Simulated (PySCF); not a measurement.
# Spinor energies of At(83+) (astatine, charge +83)

Start: 1s2. Calculated with PySCF 2.14 in an even-tempered Gaussian basis (14 s from 320 bohr⁻², ratio 2.4; 12 p from 420 bohr⁻², ratio 2.4; 3 d from 1300 bohr⁻², ratio 2.6; 3 f from 1900 bohr⁻², ratio 2.6): generalised Hartree-Fock with the X2C-1e Hamiltonian and a Gaussian nucleus; one run each with spin-orbit coupling (SO) switched off, then screened by Boettger's factors.

```
spinor shell  electrons  ε, spin-free (eV)  ε, screened SO (eV)  weight of nominal j (screened SO)  rms radius, screened SO (bohr)
       1s1/2          2          -108243.8            -108243.8                              1.000                          0.0171
```

```tsv
quantity	spin-free	screened SO
E (hartree)	-8023.43227	-8023.43227
M_J	0	0
⟨J²⟩	0.000	0.000
⟨L²⟩	0.000	0.000
⟨S²⟩	0.000	0.000
```

Breit and QED terms are absent; they matter most for the inner s and p1/2 levels.

Densities and radii are taken from the X2C orbitals without a picture-change correction, which distorts them close to the nucleus.

Without spin-orbit coupling the j labels of p, d and f shells carry no meaning; the spin-free column gives the mean over the occupied spinors of each nl shell.
